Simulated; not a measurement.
The numbers below are computed, except where a source is named.
Polarisability of neutral neptunium, [Rn] 5f4 6d1 7s2, at imaginary frequency. Code: a radial shooting solver on a logarithmic mesh with Libxc functionals. Model: scalar-relativistic Kohn-Sham, LDA (Slater exchange, Perdew-Wang correlation), spin-polarised, spherical densities, finite nucleus; open shells are filled with parallel spins first (spin-orbit coupling, left out, can overturn this in heavy ions); Fermi nuclear charge, rms radius 5.7436 fm. Response by self-consistent Sternheimer equations with the Hartree and adiabatic LDA kernel, the relativistic mass of each level held fixed and spin-orbit coupling left out.

| w (hartree) | alpha1(iw) (bohr^3) |
|---|---|
| 0.00266 | 139.6 |
| 0.0143 | 137.7 |
| 0.0360 | 128.9 |
| 0.0697 | 109.7 |
| 0.118 | 82.92 |
| 0.186 | 56.37 |
| 0.280 | 36.13 |
| 0.413 | 22.84 |
| 0.605 | 14.53 |
| 0.892 | 9.172 |
| 1.35 | 5.533 |
| 2.12 | 3.043 |
| 3.59 | 1.445 |
| 6.94 | 0.5280 |
| 17.5 | 0.1167 |

Static values: alpha1 = 139.7 bohr^3 (20.70 angstrom^3; uncoupled 276.5). Recommended static value: 151 bohr^3 (Schwerdtfeger and Nagle, 2023 table).

Cost: the run behind this took 4.7 s of wall time on one thread (processor not recorded).
